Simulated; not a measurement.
Results of a calculation; reference values are marked as such.
Bk XXXVIII, configuration [Kr] 4d10 4f14. Code: a radial shooting solver on a logarithmic mesh with Libxc functionals. Model: scalar-relativistic Kohn-Sham, r2SCAN, spin-unpolarised, spherical densities, finite nucleus; meta-GGA in the generalised Kohn-Sham scheme; Fermi nuclear charge, rms radius 5.82 fm (estimated from 0.836 A^(1/3) + 0.57 fm).

Unscreened Slater integrals over Kohn-Sham orbitals (eV).

\begin{tabular}{lr}
integral & value \\ \hline
F0(4f,4f) & 80.277 \\
F2(4f,4f) & 42.226 \\
F4(4f,4f) & 27.476 \\
F6(4f,4f) & 20.076 \\
F0(4f,4d) & 77.477 \\
F2(4f,4d) & 38.708 \\
F4(4f,4d) & 25.152 \\
G1(4f,4d) & 41.158 \\
G3(4f,4d) & 27.891 \\
G5(4f,4d) & 20.339 \\
F0(4f,4p) & 78.424 \\
F2(4f,4p) & 39.765 \\
G2(4f,4p) & 32.681 \\
G4(4f,4p) & 23.646 \\
F0(4f,4s) & 81.589 \\
G3(4f,4s) & 29.765 \\
F0(4d,4d) & 76.098 \\
F2(4d,4d) & 38.880 \\
F4(4d,4d) & 26.358 \\
F0(4d,4p) & 76.894 \\
F2(4d,4p) & 39.518 \\
G1(4d,4p) & 49.635 \\
G3(4d,4p) & 31.565 \\
F0(4d,4s) & 79.612 \\
G2(4d,4s) & 39.589 \\
F0(4p,4p) & 77.888 \\
F2(4p,4p) & 40.641 \\
F0(4p,4s) & 80.662 \\
G1(4p,4s) & 53.784 \\
F0(4s,4s) & 83.892 \\
\end{tabular}

The run behind this took 6.1 s (wall time) on one thread (processor not recorded).
